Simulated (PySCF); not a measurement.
Ground-state electric properties of a mixed set of molecules.

All values: CAM-B3LYP/def2-SVPD (PySCF) at PBE0-D3(BJ)/def2-SVP geometries, gas phase, one conformer each. Core orbitals are frozen in the response; Δα² is half the sum of the squared differences of the principal polarisabilities. Atoms past krypton carry effective core potentials. The calculation is non-relativistic apart from the core potentials, for germanium too.

**Question.** Rank by dipole moment, highest first.
A. `[CH2:1]=[CH:2]/[CH:3]=[CH:4]\[B:5]([Cl:6])[Cl:7]` with C1–C2–C3–C4 180°
B. `[CH:1]#[C:2][CH2:3][CH:4]=[C:5]=[O:6]` with C2–C3–C4–C5 112°
C. `[CH3:1][C@H:2]([OH:3])[C:4]#[N:5]` with C1–C2–O3–H -61°
D. Cd(vinyl)2, `C=[CH][Cd][CH]=C`
E. `C=[CH][GeH3]`
F. `[CH3:1][C:2]#[N+:3][AlH2-:4][c:5]1[cH:6][cH:7][cH:8][cH:9][cH:10]1` with N3–Al4–C5–C6 -89°

**Answer.** F (8.35 D), C (3.47 D), A (2.81 D), B (1.50 D), E (0.57 D), D (0.21 D).

**Question.** Rank by HOMO energy, highest first.
A. `C#CCC=C=O`
B. `CC#[N+][AlH2-][C]1=CC=CC=C1`
C. `CSC1=CC=CS1`
D. `C=[CH][GeH3]`
E. `COc1ccncc1`
F. `C[C@H](O)C#N`

**Answer.** C (-7.08 eV), B (-7.87 eV), A (-8.31 eV), E (-8.51 eV), D (-9.24 eV), F (-10.59 eV).

**Question.** Rank by polarisability anisotropy Δα, highest first.
A. `C=[CH][GeH3]`
B. `[CH3:1][C:2]#[N+:3][AlH2-:4][c:5]1[cH:6][cH:7][cH:8][cH:9][cH:10]1` with N3–Al4–C5–C6 -89°
C. `[CH:1]#[C:2][CH2:3][CH:4]=[C:5]=[O:6]` with C2–C3–C4–C5 112°
D. `[CH3:1][O:2][c:3]1[cH:4][cH:5][n:6][cH:7][cH:8]1` with C1–O2–C3–C4 179°
E. AlMe2I (`[CH3][Al]([CH3])[I]`)
F. `[CH3:1][C@H:2]([OH:3])[C:4]#[N:5]` with C1–C2–O3–H -61°

**Answer.** D (6.83 Å³), C (5.61 Å³), B (4.83 Å³), E (4.19 Å³), A (3.42 Å³), F (2.12 Å³).

All values together:

```csv
SMILES,formula,μ (D),HOMO (eV),LUMO (eV),α (Å³),Δα (Å³),electrons,α per electron (Å³),ΔSCF removal energy (eV)
C[C@H](O)C#N,C3H5NO,3.47,-10.59,0.65,6.71,2.12,38,0.177,11.67
C#CCC=C=O,C5H4O,1.50,-8.31,-0.05,9.02,5.61,42,0.215,9.28
CSc1cccs1,C5H6S2,0.95,-7.08,0.56,14.42,8.44,68,0.212,7.76
C=C/C=C\B(Cl)Cl,C4H5BCl2,2.81,-8.62,-1.51,14.94,13.03,68,0.220,9.29
C=[CH][Cd][CH]=C,C4H6Cd,0.21,-8.44,0.07,12.05,7.76,78,0.154,9.16
C=[CH][GeH3],C2H6Ge,0.57,-9.24,0.79,8.56,3.42,50,0.171,10.16
CC#[N+][AlH2-][c]1ccccc1,C8H10AlN,8.35,-7.87,0.19,19.13,4.83,78,0.245,8.46
[CH3][Al]([CH3])[I],C2H6AlI,2.23,-8.55,-0.05,12.94,4.19,84,0.154,9.47
COc1ccncc1,C6H7NO,3.28,-8.51,0.58,11.85,6.83,58,0.204,9.21
```

Conformers: `[CH3:1][C@H:2]([OH:3])[C:4]#[N:5]` with C1–C2–O3–H -61°; `[CH:1]#[C:2][CH2:3][CH:4]=[C:5]=[O:6]` with C2–C3–C4–C5 112°; `[CH3:1][S:2][c:3]1[cH:4][cH:5][cH:6][s:7]1` with C1–S2–C3–C4 180°; `[CH2:1]=[CH:2]/[CH:3]=[CH:4]\[B:5]([Cl:6])[Cl:7]` with C1–C2–C3–C4 180°; `C=[CH][Cd][CH]=C` (singlet state); `[CH3:1][C:2]#[N+:3][AlH2-:4][c:5]1[cH:6][cH:7][cH:8][cH:9][cH:10]1` with N3–Al4–C5–C6 -89°; `[CH3:1][O:2][c:3]1[cH:4][cH:5][n:6][cH:7][cH:8]1` with C1–O2–C3–C4 179°.

**Question.** By how much does the ΔSCF value exceed −ε(HOMO) over the species that have both?

**Answer.** By 0.59 to 1.08 eV, 0.81 eV on average, over 9 species.

Cost: 9 timed runs behind this (TDDFT CAM-B3LYP/def2-SVPD; inputs of 9 to 20 atoms) took 27 s to 6.4 min of wall time each (median 82 s), on one thread of Arm Neoverse V1 (where recorded). Some hosts were shared with other jobs.
